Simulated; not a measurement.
Reactions of `F[CH2][GeH3]`.

Calculated with an electronic-structure code (gas phase, PBE0-D4/def2-TZVP geometries, no zero-point term in ΔE). CCSD(T)/CBS is the MP2 limit (def2-TZVPP, def2-QZVPP) plus CCSD(T) − MP2 in def2-TZVPP, frozen cores. This one scheme is used for every species. Functionals use def2-TZVPP. B3LYP here is the variant with VWN-RPA as its local correlation; programs differ in this. For Ga, Ge, Se outer-core shells are correlated without core-valence functions, which leaves a few kJ/mol of doubt a bond. Scalar relativity is left out up to krypton. One conformer a species, not always the lowest.

```csv
reaction,PBE0-D4 (kJ/mol),B3LYP-D4 (kJ/mol),ωB97X-V (kJ/mol)
`F[CH2][GeH3]` + CH₃NH₂ → `CNCF` + GeH₄,-19,-19,-21
`F[CH2][GeH3]` + `O[SiH](F)S` → `O[SiH](F)[S][GeH3]` + `CF`,-83,-82,-80
`F[CH2][GeH3]` + H₂Se → `[GeH3][SeH]` + `CF`,-89,-88,-85
`F[CH2][GeH3]` + H₂ → `[CH3][GeH3]` + H–F,-132,-123,-124
`F[CH2][GeH3]` + `[SiH3]S` → `[SiH3]S[CH2][GeH3]` + H–F,-53,-45,-43
`F[CH2][GeH3]` + `O=C[SeH]` → `O=C[Se][GeH3]` + `CF`,-99,-98,-95
`F[CH2][GeH3]` + `O[BH][GaH2]` → `O[BH][GaH][GeH3]` + `CF`,-79,-76,-69
`F[CH2][GeH3]` + `N[SiH](O)F` → `O[SiH](F)[NH][GeH3]` + `CF`,-35,-38,-38
`F[CH2][GeH3]` + H₂S → `[SH][GeH3]` + `CF`,-76,-74,-73
`F[CH2][GeH3]` + `NB(N)O` → `NB(O)NCF` + GeH₄,-8,-7,-9
```

Problem. Give the CCSD(T)/CBS values in the same order. (Estimate.)

Solution. Computed: -14, -81, -86, -138, -63, -99, -76, -39, -73, -2 kJ/mol.

Largest T1 diagnostic: 0.015, for `O=C[SeH]`.

Wall-clock times of runs on species here (2 to 12 atoms): PBE0-D4/def2-TZVPP single point (24 runs), 0.05 to 7.5 s each on 2 to 4 threads; PBE0-D4/def2-TZVP vibrational analysis (23 runs), 0.15 s to 3.5 min each on 2 to 4 threads, plus one NVIDIA H100 GPU for one of the runs. They ran on various AMD EPYC, Arm Neoverse and Intel Xeon processors (where recorded). Some hosts and some GPUs were shared, and the program was a development build.
